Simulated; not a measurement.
Results of a calculation; reference values are marked as such.
Correlation energies from several functionals, in hartree. Species: Si3+ [Ne] 3s1; As4+ [Ar] 3d10 4s1; Sc19+ [He]; Ba2+ [Xe]. Code: a radial shooting solver on a logarithmic mesh with Libxc functionals. Model: non-relativistic Kohn-Sham, exchange-only B88, spin-polarised, spherical densities, point nucleus. Every spin shell is full or empty, so the densities are truly spherical. Functionals are evaluated on that one density, not self-consistently.

functional,Si3+,As4+,Sc19+,Ba2+
PW92,-0.90808,-2.7561,-0.24520,-5.2965
VWN5,-0.91276,-2.7694,-0.24608,-5.3190
PZ,-0.90504,-2.7520,-0.24593,-5.2972
Chachiyo,-0.89245,-2.7173,-0.24348,-5.2295
PBEsol,-0.47397,-1.6526,-0.062796,-3.3607
LYP,-0.45504,-1.4513,-0.049989,-2.7931
AM05,-0.81943,-2.5461,-0.21367,-4.9432
OP (B88),-0.44255,-1.4090,-0.080951,-2.7191
r2SCAN,-0.40186,-1.4563,-0.045075,-2.9839
B95,-0.48027,-1.7584,-0.089567,-3.6558

Run times: 4 timed runs behind this took 0.05 to 0.18 s of wall time each, on one thread (processor not recorded).
